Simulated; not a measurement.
Fm31+, 69 electrons, occupied as [Kr] 4d10 4f14 5s2 5p5 5d2 (not the ground configuration). Calculated with a radial shooting solver on a logarithmic mesh with Libxc functionals: scalar-relativistic Kohn-Sham, PBE, spin-unpolarised, spherical densities, finite nucleus; Fermi nuclear charge, rms radius 5.89 fm (estimated from 0.836 A^(1/3) + 0.57 fm).

Local quantities along the radius. ELF = 1/(1 + alpha^2) is the electron localisation function; alpha = (tau - tau_W)/tau_unif compares the Pauli kinetic energy density with that of the uniform gas. tau is taken from the large components.

```
   r/bohr * ELF (the largest magnitude, 1, reaches the edge; | marks zero)
0.0008493 |                                                      *
0.0009653 |                                                      *
 0.001106 |                                                      *
 0.001257 |                                                      *
 0.001429 |                                                      *
 0.001637 |                                                      *
  0.00186 |                                                      *
 0.002131 |                                                      *
 0.002422 |                                                      *
 0.002775 |                                                      *
 0.003154 |                                                      *
 0.003585 |                                                      *
 0.004107 |                                                      *
 0.004668 |                                                     *
 0.005348 |                                                     *
 0.006078 |                                                    *
 0.006963 |                                                   *
 0.007914 |                                                 *
 0.008995 |                                             *
  0.01031 |                                      *
  0.01171 |                              *
  0.01342 |                       *
  0.01525 |                   *
  0.01747 |                  *
  0.01986 |                    *
  0.02257 |                         *
  0.02586 |                                *
  0.02939 |                                     *
  0.03367 |                                        *
  0.03827 |                                        *
  0.04384 |                                     *
  0.04983 |                              *
  0.05664 |                       *
  0.06489 |                  *
  0.07375 |                    *
  0.08449 |                           *
  0.09603 |                                  *
     0.11 |                                      *
    0.125 |                                    *
   0.1421 |                             *
   0.1628 |                   *
   0.1851 |                 *
    0.212 |                        *
    0.241 |                                 *
   0.2761 |                                      *
   0.3138 |                                     *
   0.3566 |                               *
   0.4086 |                      *
   0.4643 |                  *
    0.532 |                      *
   0.6046 |                              *
   0.6927 |                                  *
   0.7873 |                              *
   0.8948 |                  *
    1.025 |     *
    1.165 |*
    1.335 *
    1.517 *
    1.738 *
```

On this mesh the ELF has minima near r = 0.017, 0.065, 0.19, 0.46 bohr, which separate the shells, and maxima near 0.038 (0.74), 0.11 (0.70), 0.28 (0.71), 0.69 (0.64).

The calculation behind this needed 0.2 s (wall time) on one thread of Intel Xeon Platinum 8259CL. The host was shared, so the time is rough.
